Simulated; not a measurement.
Starting geometry of a relaxation: [silanone]+ (intended: bonds Si1–O2, Si1–H3, Si1–H4), all coordinates scaled by 1.25.

```xyz
4

Si    -0.0088     0.0499     0.0001
O     -0.3273     1.9027    -0.0004
H     -1.3038    -1.2298    -0.0175
H      1.6398    -0.7227     0.0178
```
Charge +1, spin multiplicity 2.

Task: Does this structure survive relaxation with frozen-core CCSD(T)/def2-TZVP, unrestricted, and what comes out?

Result: After 7 energy evaluations the energy has fallen by 56.1 kcal/mol and the intended bonds are there. Against the start: Newly counted as bonds: Si1–H3 (1.82 → 1.47 Å), Si1–H4 (1.82 → 1.47 Å). The end point (C2v): minimum.

Final geometry:
```xyz
4

Si     0.0156    -0.0906     0.0000
O     -0.2584     1.5008    -0.0003
H     -1.1882    -0.9305    -0.0155
H      1.4309    -0.4796     0.0159
```

Another start of this set ends 41.4 kcal/mol lower at this level (bonds 1 H–O, 1 H–Si, 1 O–Si; Cs). At the end point <S²> of the reference = 0.76. Bonds are judged by distance (1.2 times the sum of covalent radii, 1.32 for bridging hydrogen, 1.5 where pieces are held stiffly; atoms across a flat four-ring of two O, N, S or halogen bridges, and doubly bridged s-block atoms, are not joined).
